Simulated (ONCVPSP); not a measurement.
# PBE ONCV dataset for iodine (I), scalar-relativistic all-electron reference.

Input for ONCVPSP 4.0.1:

```
# ATOM AND REFERENCE CONFIGURATION
# atsym  z   nc   nv     iexc    psfile
  I 53.00    6    5        4      upf
#
#   n    l    f
    1    0    2.00
    2    0    2.00
    2    1    6.00
    3    0    2.00
    3    1    6.00
    3    2   10.00
    4    0    2.00
    4    1    6.00
    4    2   10.00
    5    0    2.00
    5    1    5.00
#
# PSEUDOPOTENTIAL AND OPTIMIZATION
# lmax
    2
#
#   l,   rc,      ep,       ncon, nbas, qcut
    0    1.00    0.00    3    7   15.10
    1    1.15    0.00    4    8   12.40
    2    0.95    0.00    5    8   10.70
#
# LOCAL POTENTIAL
# lloc, lpopt,  rc(5),   dvloc0
    2    5    0.95    0.00
#
# VANDERBILT-KLEINMAN-BYLANDER PROJECTORs
# l, nproj, debl
    0    2    0.90
    1    3    2.20
    2    0    3.50
#
# MODEL CORE CHARGE
# icmod, fcfact, rcfact
    3    4.25    1.00
#
# LOG DERIVATIVE ANALYSIS
# epsh1, epsh2, depsh
   -8.00    5.00    0.04
#
# OUTPUT GRID
# rlmax, drl
    6.00    0.01
#
# TEST CONFIGURATIONS
# ncnf
    4
# nvcnf
#   n    l    f
    5
    4    0    2.00
    4    1    6.00
    4    2   10.00
    5    0    2.00
    5    1    4.00
#
    5
    4    0    2.00
    4    1    6.00
    4    2   10.00
    5    0    2.00
    5    1    3.00
#
    5
    4    0    2.00
    4    1    6.00
    4    2   10.00
    5    0    2.00
    5    1    2.00
#
    5
    4    0    2.00
    4    1    6.00
    4    2   10.00
    5    0    1.00
    5    1    6.00
#
```

Command:

```bash
oncvpsp.x < I.dat > I.out
```

Resulting log (shortened: citation, most of the input echo, consistency checks and plot data are left out):

```
ONCVPSP  (Optimized Norm-Conservinng Vanderbilt PSeudopotential)
scalar-relativistic version 4.0.1

#   n    l    f        energy (Ha)
    1    0    2.00    -1.2121791E+03
    2    0    2.00    -1.8728461E+02
    2    1    6.00    -1.6808982E+02
    3    0    2.00    -3.7799889E+01
    3    1    6.00    -3.1580509E+01
    3    2   10.00    -2.2268858E+01
    4    0    2.00    -6.6367360E+00
    4    1    6.00    -4.6880850E+00
    4    2   10.00    -1.8477097E+00
    5    0    2.00    -6.3971309E-01
    5    1    5.00    -2.6040395E-01

Reference configufation results
  iterations    24
  all-electron total energy (Ha)   -7.11639687D+03

Begin loop to  construct optimized pseudo wave functions
and semi-local pseudopoentials for all angular momenta

Calculating optimized projector #   1

 for l=   0

    Fraction of norm inside rc  0.859212
    Optimizing pswf for qcut=  15.10 a_B^-1,  ecut= 114.02 Ha
    Residual kinetic energy error=  1.08D-07 Ha
 ERROR pspot:  first pseudo wave function has node,          program will stop
 ERROR pspot: try changing psp parameters for this l
```

The run stopped because the optimised pseudo-wave of the first projector has a node, so the radial equation cannot be inverted for a potential.

The run took about 0.11 s on one core of a shared server CPU.
